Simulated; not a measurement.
Saddle point of CH$_{4}$Cl$_{2}$Sn, closed shell (SnCl₂ + CH₄ → CH₂Cl₂Sn ([CH2][Sn]([Cl])[Cl]) + H₂; bonds formed: Sn1–C3, H2–H4; bonds broken: H2–C3, C3–H4), PBE0-D4/def2-TZVP structure:

```tsv
atom	x (Å)	y (Å)	z (Å)
Sn1	-0.9765	1.2307	-0.4171
H2	1.3890	-1.7184	0.6504
C3	0.1721	-0.5609	-0.5302
H4	0.9271	-1.0374	0.6265
Cl5	0.4358	2.9728	0.2851
Cl6	-2.4706	1.0399	1.3868
H7	-0.4508	-1.4371	-0.7310
H8	0.9739	-0.4896	-1.2706
```

Energies are electronic, without zero-point energy. Barriers and step energies count from the start structure reached by relaxing down the imaginary mode; all methods use the PBE0-D4 structures, on which another method's saddle can fall below an end. Program: an electronic-structure code. Basis: def2-TZVPP, with def2-QZVPP for the basis limit. Cores are frozen in the correlated methods. Filled d shells of the heavier atoms are correlated. Core potentials replace the inner electrons of the atoms past krypton. The def2 sets are not built for correlating such inner shells, so the correlated values are less sure here. B3LYP uses VWN-RPA correlation. Extrapolation: Hartree–Fock as exp(−7.88 √X), correlation as X^−2.97.

```
      method  barrier (kJ/mol)  step energy (kJ/mol)
       SPW92                 ?                 332.1
      PBE-D4             342.3                 328.7
     BLYP-D4             349.9                 336.2
   r2SCAN-D4             351.2                 331.7
      B97M-V             359.5                 334.6
     PBE0-D4             370.1                 341.4
    B3LYP-D4             372.5                 347.5
  r2SCAN0-D4             375.7                 344.1
    BHLYP-D4             401.8                 362.0
CAM-B3LYP-D4             394.2                 355.2
     wB97X-V                 ?                 347.9
     wB97M-V                 ?                 347.4
      B2PLYP             377.7                 334.6
    PBE-QIDH             386.1                 335.2
  RPA on PBE             363.9                 309.8
          HF             440.8                 372.3
         MP2             390.8                 321.5
        CCSD             391.0                 330.9
     CCSD(T)             370.6                 314.5
```

Fill in the withheld barriers. (An estimate is asked for; the value comes from the calculation.)

The calculation gives: SPW92 329.8; wB97M-V 396.9; wB97X-V 400.6 kJ/mol. Each is the energy of the saddle less that of the start structure, by the same method.

For comparison, the barrier by CCSD(T) at an estimated basis limit (MP2 extrapolated from triple and quadruple zeta, plus CCSD(T) − MP2 in triple zeta) is 369.5 kJ/mol.

No T1 diagnostic of these runs exceeds 0.023. The restricted Hartree–Fock reference is unstable towards an unrestricted one at one or more of these structures. A large double-excitation amplitude points to some diradical character; no triplet was computed. The start structure is not quite a true minimum (one mode of 50i cm⁻¹).

Labels in which every atom is bracketed show which atoms are joined, not bond orders.

For scale, one of the runs: CCSD(T)/def2-TZVPP, 221 basis functions (an equivalent command: `dft run in.yaml --threads 4`). Hardware: 4 CPU threads, shared host. Wall time 2.6 min; peak host memory 3.6 GiB.
